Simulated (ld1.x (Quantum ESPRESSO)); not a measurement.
## Transferability test, TM potential for holmium (Ho)

Ho (Z = 67), norm-conserving Troullier–Martins (Kleinman–Bylander form), made with ld1.x (Quantum ESPRESSO) 7.5 (PBEsol, scalar-relativistic). Core [Kr] 4d10 5s2, reference 4f11 5p6 5d0 6s2 6p0. Waves: 6s (bound): rc 2.60 bohr; 5d (bound, empty): rc 3.60 bohr; 4f (bound): rc 1.25 bohr; 5p (bound): rc 1.90 bohr. Local part: the p channel. Core correction: none.

Energies are relative to the spin-unpolarised reference configuration 4f11 5p6 5d0 6s2 6p0; without spin polarisation the order of configurations can differ from experiment.

| valence configuration | charge | ΔE all-electron (eV) | error AE − PS (meV) |
| --- | --- | --- | --- |
| 4f11 5p6 5d0 6s1 6p0 | +1 | 6.323 | -6.6 |
| 4f11 5p6 5d0 6s0 6p0 | +2 | 18.019 | -2.2 |
| 4f10 5p6 5d0 6s0 6p0 | +3 | 44.022 | +67 |
| 4f11 5p6 5d0 6s1.5 6p0 | +0.5 | 2.519 | -1.9 |
| 4f11 5p6 5d0 6s1 6p1 | 0 | 2.754 | +23 |
| 4f11 5p6 5d1 6s0 6p0 | +1 | 8.623 | +0.8 |
| 4f11 5p6 5d0 6s0 6p1 | +1 | 9.846 | +39 |

Levels in the configuration 4f11 5p6 5d0 6s1.5 6p0:

```json
{"level": "4f", "all-electron (eV)": "-6.294", "pseudo (eV)": "-6.296"}
{"level": "5p", "all-electron (eV)": "-29.032", "pseudo (eV)": "-29.041"}
{"level": "6s", "all-electron (eV)": "-6.302", "pseudo (eV)": "-6.306"}
```

These tests converged, but a pseudo level misses the all-electron one widely, so the file describes the atom poorly there or has found another state: 4f10 5p6 5d0 6s0 6p0: empty 6s by 2.8 eV (a node warning on the way). ld1.x printed “convergence not achieved” for 3 of the counted tests; their residual had stalled under 1e-8, short of the target of 1e-14.

Note: ghost state, extra bound levels that the all-electron valence spectrum of the same l lacks: s at -13.3 eV. A true bound ghost makes a file unfit for plane-wave use.

Cost: the calculation behind this took 2.8 s of wall time on one thread (processor not recorded).
